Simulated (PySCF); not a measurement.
PySCF job for C2H6FGa, SMILES [CH2](C)[GaH][F], PBE/def2-TZVP. Geometry: PBE-D3(BJ)/def2-SVP. The structure was generated by enumeration; whether it is a known compound was not checked. One conformer was computed; it need not be the lowest.

```python
import numpy as np
from pyscf import gto, scf, dft, lo
from pyscf.data import radii
from pyscf.prop.polarizability import rks as pol

mol = gto.M(
    atom='''
    Ga   -0.32183124   -0.47148186   -0.00000000
    H    -1.87031333   -0.77854548    0.00000000
    F     0.66316738   -1.95800938    0.00000000
    C     0.73385791    1.19887038    0.00000000
    C    -0.07599754    2.49963018    0.00000000
    H     1.40619298    1.13391745   -0.88343418
    H     1.40619297    1.13391745    0.88343418
    H    -0.73206672    2.58212026    0.89103821
    H    -0.73206672    2.58212027   -0.89103821
    H     0.58316053    3.39348875   -0.00000001
    ''',
    basis='def2-TZVP',
    charge=0,
    spin=0,
    symmetry=True,
    max_memory=1600,
    verbose=4,
)
mf = dft.RKS(mol, xc='pbe').density_fit(auxbasis='def2-universal-jkfit')
mf.grids.level = 3
mf.conv_tol = 1e-10
mf.max_cycle = 100
mf.kernel()
mf.analyze()

# [left out here: the lines that compute and print the populations, bond orders and multipoles]
```

Log of the run:

```
PySCF version 2.14.0

[INPUT] verbose = 4
[INPUT] num. atoms = 10
[INPUT] num. electrons = 58
[INPUT] charge = 0
[INPUT] spin (= nelec alpha-beta = 2S) = 0
[INPUT] symmetry True subgroup None
[INPUT] Mole.unit = angstrom
[INPUT] Symbol           X                Y                Z      unit          X                Y                Z       unit  Magmom
[INPUT]  1 Ga    -0.321831240000  -0.471481860000   0.000000000000 AA   -0.608172901929  -0.890971588101   0.000000000000 Bohr   0.0
[INPUT]  2 H     -1.870313330000  -0.778545480000   0.000000000000 AA   -3.534379960823  -1.471237732718   0.000000000000 Bohr   0.0
[INPUT]  3 F      0.663167380000  -1.958009380000   0.000000000000 AA    1.253204722945  -3.700101477529   0.000000000000 Bohr   0.0
[INPUT]  4 C      0.733857910000   1.198870380000   0.000000000000 AA    1.386790464246   2.265536677053   0.000000000000 Bohr   0.0
[INPUT]  5 C     -0.075997540000   2.499630180000   0.000000000000 AA   -0.143614536741   4.723616452897   0.000000000000 Bohr   0.0
[INPUT]  6 H      1.406192980000   1.133917450000  -0.883434180000 AA    2.657319610486   2.142793428365  -1.669448649280 Bohr   0.0
[INPUT]  7 H      1.406192970000   1.133917450000   0.883434180000 AA    2.657319591589   2.142793428365   1.669448649280 Bohr   0.0
[INPUT]  8 H     -0.732066720000   2.582120260000   0.891038210000 AA   -1.383405605709   4.879500112091   1.683818183423 Bohr   0.0
[INPUT]  9 H     -0.732066720000   2.582120270000  -0.891038210000 AA   -1.383405605709   4.879500130988  -1.683818183423 Bohr   0.0
[INPUT] 10 H      0.583160530000   3.393488750000  -0.000000010000 AA    1.102013688356   6.412764344293  -0.000000018897 Bohr   0.0

nuclear repulsion = 265.000867643682
point group symmetry = Cs
symmetry origin: [-2.93233370e-09 -6.51629677e-10 -3.25814849e-10]
symmetry axis x: [ 1.00000000e+00  4.88755128e-10 -9.08061425e-10]
symmetry axis y: [ 4.88755128e-10 -1.00000000e+00  3.81228738e-10]
symmetry axis z: [9.08061425e-10 3.81228676e-10 1.00000000e+00]
num. orbitals of irrep A' = 117
num. orbitals of irrep A" = 60
number of shells = 73
number of NR pGTOs = 286
number of NR cGTOs = 177
basis = def2-TZVP
ecp = {}


[settings echo left out]
init E= -2103.51000064242
HOMO (A') = -0.301311501982916  LUMO (A") = -0.0783116940159534  gap/eV = 6.06813
cycle= 1 E= -2103.90546982159  delta_E= -0.395  |g|=  1.3  |ddm|= 2.32
HOMO (A') = -0.110553226601681  LUMO (A") = -0.0561860514781412  gap/eV = 1.47941
cycle= 2 E= -2102.23553296936  delta_E= 1.67  |g|= 3.37  |ddm|= 2.83
HOMO (A') = -0.221194748238062  LUMO (A") = -0.0667961355794748  gap/eV = 4.20140
cycle= 3 E= -2104.02512460216  delta_E= -1.79  |g|= 0.789  |ddm|= 2.43
HOMO (A') = -0.244981574368096  LUMO (A") = -0.0662580513145929  gap/eV = 4.86331
cycle= 4 E= -2104.12439871961  delta_E= -0.0993  |g|= 0.13  |ddm|= 0.538
HOMO (A') = -0.243639762168153  LUMO (A") = -0.0731078522952391  gap/eV = 4.64041
cycle= 5 E= -2104.12564052125  delta_E= -0.00124  |g|= 0.0793  |ddm|= 0.151
HOMO (A') = -0.247680249696038  LUMO (A") = -0.0725146117016173  gap/eV = 4.76650
cycle= 6 E= -2104.1270874875  delta_E= -0.00145  |g|= 0.0311  |ddm|= 0.0774
HOMO (A') = -0.245633485311198  LUMO (A") = -0.0712549488883472  gap/eV = 4.74508
cycle= 7 E= -2104.12729176334  delta_E= -0.000204  |g|= 0.00597  |ddm|= 0.021
HOMO (A') = -0.24597514287937  LUMO (A") = -0.071540562189071  gap/eV = 4.74661
cycle= 8 E= -2104.12729853324  delta_E= -6.77e-06  |g|= 0.00116  |ddm|= 0.00499
HOMO (A') = -0.246018658607798  LUMO (A") = -0.0715355663247017  gap/eV = 4.74793
cycle= 9 E= -2104.12729883301  delta_E= -3e-07  |g|= 0.000392  |ddm|= 0.001
HOMO (A') = -0.246008040585124  LUMO (A") = -0.0715223171864725  gap/eV = 4.74800
cycle= 10 E= -2104.12729886377  delta_E= -3.08e-08  |g|= 0.000127  |ddm|= 0.000341
HOMO (A') = -0.246004855078246  LUMO (A") = -0.071521725497913  gap/eV = 4.74793
cycle= 11 E= -2104.12729886797  delta_E= -4.2e-09  |g|= 1.86e-05  |ddm|= 0.000109
HOMO (A') = -0.246003819470088  LUMO (A") = -0.0715207917937004  gap/eV = 4.74793
cycle= 12 E= -2104.12729886806  delta_E= -9.55e-11  |g|= 6.32e-06  |ddm|= 2.44e-05
HOMO (A') = -0.246004002131988  LUMO (A") = -0.0715213208574372  gap/eV = 4.74792
Extra cycle  E= -2104.12729886806  delta_E= 9.09e-13  |g|= 1.16e-05  |ddm|= 1.42e-05
converged SCF energy = -2104.12729886806
**** SCF Summaries ****
Total Energy =                       -2104.127298868063463
Nuclear Repulsion Energy =             265.000867643681602
One-electron Energy =                -3457.706569635972755
Two-electron Energy =                 1088.578403124227634
Two-electron Coulomb Energy =         1186.659076022315048
DFT Exchange-Correlation Energy =      -98.080672898087400
HOMO-LUMO gap [eV] =                     4.747915593966431
Wave-function symmetry = A'
occupancy for each irrep:     A'   A"
                              22    7
**** MO energy ****
MO #1 (A' #1), energy= -370.939096578993 occ= 2
MO #2 (A' #2), energy= -45.3356759442924 occ= 2
[...]
 ** Mulliken pop on meta-lowdin orthogonal AOs  **
 ** Mulliken pop  **
pop of  0 Ga 1s           1.99997
pop of  0 Ga 2s           1.99959
pop of  0 Ga 3s           1.99702
pop of  0 Ga 4s           1.07165
pop of  0 Ga 5s           0.00823
pop of  0 Ga 6s           0.00081
pop of  0 Ga 2px          1.99995
pop of  0 Ga 2py          1.99995
pop of  0 Ga 2pz          1.99995
pop of  0 Ga 3px          1.99986
pop of  0 Ga 3py          1.99983
pop of  0 Ga 3pz          1.99984
pop of  0 Ga 4px          0.62754
pop of  0 Ga 4py          0.41915
pop of  0 Ga 4pz          0.15120
pop of  0 Ga 5px          0.01205
pop of  0 Ga 5py          0.01283
pop of  0 Ga 5pz          0.00148
pop of  0 Ga 6px          0.00018
pop of  0 Ga 6py          0.00011
pop of  0 Ga 6pz          0.00008
pop of  0 Ga 3dxy         1.99672
pop of  0 Ga 3dyz         1.99870
pop of  0 Ga 3dz^2        1.99617
pop of  0 Ga 3dxz         1.99857
pop of  0 Ga 3dx2-y2      1.99781
pop of  0 Ga 4dxy         0.00205
pop of  0 Ga 4dyz         0.00229
pop of  0 Ga 4dz^2        0.00075
pop of  0 Ga 4dxz         0.00157
pop of  0 Ga 4dx2-y2      0.00382
pop of  0 Ga 5dxy         0.00114
pop of  0 Ga 5dyz         0.00147
pop of  0 Ga 5dz^2        0.00039
pop of  0 Ga 5dxz         0.00128
pop of  0 Ga 5dx2-y2      0.00160
pop of  0 Ga 6dxy         0.00074
pop of  0 Ga 6dyz         0.00020
pop of  0 Ga 6dz^2        0.00018
pop of  0 Ga 6dxz         0.00014
pop of  0 Ga 6dx2-y2      0.00076
pop of  0 Ga 4f-3         0.00065
pop of  0 Ga 4f-2         0.00040
pop of  0 Ga 4f-1         0.00024
pop of  0 Ga 4f+0         0.00042
pop of  0 Ga 4f+1         0.00029
pop of  0 Ga 4f+2         0.00012
pop of  0 Ga 4f+3         0.00084
pop of  1 H 1s            1.06159
pop of  1 H 2s            0.00271
pop of  1 H 3s            0.00073
pop of  1 H 2px           0.00183
pop of  1 H 2py           0.00022
pop of  1 H 2pz           0.00009
pop of  2 F 1s            1.99995
pop of  2 F 2s            1.86659
pop of  2 F 3s            0.00159
pop of  2 F 4s            0.00034
pop of  2 F 5s            0.00002
pop of  2 F 2px           1.89445
pop of  2 F 2py           1.82947
pop of  2 F 2pz           1.88415
pop of  2 F 3px           0.00225
pop of  2 F 3py           0.00188
pop of  2 F 3pz           0.00134
pop of  2 F 4px           0.00010
pop of  2 F 4py           0.00017
pop of  2 F 4pz           0.00004
pop of  2 F 3dxy          0.00148
pop of  2 F 3dyz          0.00060
pop of  2 F 3dz^2         0.00051
pop of  2 F 3dxz          0.00025
pop of  2 F 3dx2-y2       0.00088
pop of  2 F 4dxy          0.00028
pop of  2 F 4dyz          0.00008
pop of  2 F 4dz^2         0.00010
pop of  2 F 4dxz          0.00003
pop of  2 F 4dx2-y2       0.00013
pop of  2 F 4f-3          0.00002
pop of  2 F 4f-2          0.00001
pop of  2 F 4f-1          0.00001
pop of  2 F 4f+0          0.00001
pop of  2 F 4f+1          0.00001
pop of  2 F 4f+2          0.00000
pop of  2 F 4f+3          0.00004
pop of  3 C 1s            1.99986
pop of  3 C 2s            1.05721
pop of  3 C 3s            0.00145
pop of  3 C 4s            0.00193
pop of  3 C 5s            0.00020
pop of  3 C 2px           1.12905
pop of  3 C 2py           1.09092
pop of  3 C 2pz           1.11426
pop of  3 C 3px           0.00250
pop of  3 C 3py           0.00137
pop of  3 C 3pz           0.00104
pop of  3 C 4px           0.00038
pop of  3 C 4py           0.00062
pop of  3 C 4pz           0.00014
pop of  3 C 3dxy          0.00080
pop of  3 C 3dyz          0.00033
pop of  3 C 3dz^2         0.00058
pop of  3 C 3dxz          0.00087
pop of  3 C 3dx2-y2       0.00037
pop of  3 C 4dxy          0.00016
pop of  3 C 4dyz          0.00011
pop of  3 C 4dz^2         0.00009
pop of  3 C 4dxz          0.00034
pop of  3 C 4dx2-y2       0.00027
pop of  3 C 4f-3          0.00003
pop of  3 C 4f-2          0.00002
pop of  3 C 4f-1          0.00003
pop of  3 C 4f+0          0.00001
pop of  3 C 4f+1          0.00101
pop of  3 C 4f+2          0.00006
pop of  3 C 4f+3          0.00045
pop of  4 C 1s            1.99985
pop of  4 C 2s            1.03345
pop of  4 C 3s            0.00201
pop of  4 C 4s            0.00072
pop of  4 C 5s            0.00001
pop of  4 C 2px           1.10216
pop of  4 C 2py           1.05078
pop of  4 C 2pz           1.12723
pop of  4 C 3px           0.00166
pop of  4 C 3py           0.00189
pop of  4 C 3pz           0.00162
pop of  4 C 4px           0.00033
pop of  4 C 4py           0.00055
pop of  4 C 4pz           0.00018
pop of  4 C 3dxy          0.00091
pop of  4 C 3dyz          0.00007
pop of  4 C 3dz^2         0.00069
pop of  4 C 3dxz          0.00107
pop of  4 C 3dx2-y2       0.00070
pop of  4 C 4dxy          0.00021
pop of  4 C 4dyz          0.00007
pop of  4 C 4dz^2         0.00012
pop of  4 C 4dxz          0.00023
pop of  4 C 4dx2-y2       0.00008
pop of  4 C 4f-3          0.00004
pop of  4 C 4f-2          0.00001
pop of  4 C 4f-1          0.00003
pop of  4 C 4f+0          0.00001
pop of  4 C 4f+1          0.00112
pop of  4 C 4f+2          0.00004
pop of  4 C 4f+3          0.00058
pop of  5 H 1s            0.86317
pop of  5 H 2s            0.00387
pop of  5 H 3s            0.00227
pop of  5 H 2px           0.00034
pop of  5 H 2py           0.00017
pop of  5 H 2pz           0.00035
pop of  6 H 1s            0.86317
pop of  6 H 2s            0.00387
pop of  6 H 3s            0.00227
pop of  6 H 2px           0.00034
pop of  6 H 2py           0.00017
pop of  6 H 2pz           0.00035
pop of  7 H 1s            0.88235
pop of  7 H 2s            0.00333
pop of  7 H 3s            0.00221
pop of  7 H 2px           0.00025
pop of  7 H 2py           0.00008
pop of  7 H 2pz           0.00039
pop of  8 H 1s            0.88235
pop of  8 H 2s            0.00333
pop of  8 H 3s            0.00221
pop of  8 H 2px           0.00025
pop of  8 H 2py           0.00008
pop of  8 H 2pz           0.00039
pop of  9 H 1s            0.87647
pop of  9 H 2s            0.00355
pop of  9 H 3s            0.00227
pop of  9 H 2px           0.00026
pop of  9 H 2py           0.00040
pop of  9 H 2pz           0.00005
 [note: PySCF takes these on meta-Lowdin orbitals]
 ** Mulliken atomic charges  **
charge of    0Ga =      0.68940
charge of    1H =     -0.06716
charge of    2F =     -0.48678
charge of    3C =     -0.40647
charge of    4C =     -0.32840
charge of    5H =      0.12982
charge of    6H =      0.12982
charge of    7H =      0.11139
charge of    8H =      0.11139
charge of    9H =      0.11699
Dipole moment(X, Y, Z, Debye): -0.62997,  2.62979, -0.00000
Mulliken charges [ 0.4779 -0.0639 -0.3662 -0.3385 -0.343   0.1344  0.1344  0.1198  0.1198
  0.1253] spin [0. 0. 0. 0. 0. 0. 0. 0. 0. 0.]
lowdin charges [ 0.3309 -0.0883 -0.1326 -0.4443 -0.3429  0.1534  0.1534  0.1244  0.1244
  0.1215] spin [0. 0. 0. 0. 0. 0. 0. 0. 0. 0.]
meta_lowdin charges [ 0.6894 -0.0672 -0.4868 -0.4065 -0.3284  0.1298  0.1298  0.1114  0.1114
  0.117 ] spin [0. 0. 0. 0. 0. 0. 0. 0. 0. 0.]
IAO charges [ 0.868  -0.1343 -0.5162 -0.5491 -0.4101  0.1585  0.1585  0.1393  0.1393
  0.1459] spin [0. 0. 0. 0. 0. 0. 0. 0. 0. 0.]
bond order Ga1-H2: Mayer 0.901, Wiberg (Lowdin) 0.933
bond order Ga1-F3: Mayer 1.002, Wiberg (Lowdin) 1.524
bond order Ga1-C4: Mayer 0.958, Wiberg (Lowdin) 1.112
bond order Ga1-C5: Mayer 0.020, Wiberg (Lowdin) 0.170
bond order C4-C5: Mayer 0.996, Wiberg (Lowdin) 1.346
bond order C4-H6: Mayer 0.935, Wiberg (Lowdin) 0.840
bond order C4-H7: Mayer 0.935, Wiberg (Lowdin) 0.840
bond order C5-H8: Mayer 0.967, Wiberg (Lowdin) 0.905
bond order C5-H9: Mayer 0.967, Wiberg (Lowdin) 0.905
bond order C5-H10: Mayer 0.958, Wiberg (Lowdin) 0.904
dipole / D [-0.63    2.6298 -0.    ] traceless quadrupole (Buckingham) / D A [[-0.4856  3.2879 -0.    ]
 [ 3.2879 -6.3088 -0.    ]
 [-0.     -0.      6.7944]]
ESP charges [ 0.7589 -0.201  -0.4472 -0.179  -0.2524  0.0577  0.0577  0.0566  0.0566
  0.0921]
Isotropic polarizability 54.1076112315
Polarizability anisotropy 18.7819742226
 [note: in bohr^3; PySCF forms this from the diagonal elements only (54.98, 64.49, 42.85). In this frame the xy element is 4.20, so the full, rotation-invariant anisotropy is larger]
```

Self-consistency was reached.

Cost: very roughly 100 core-seconds.
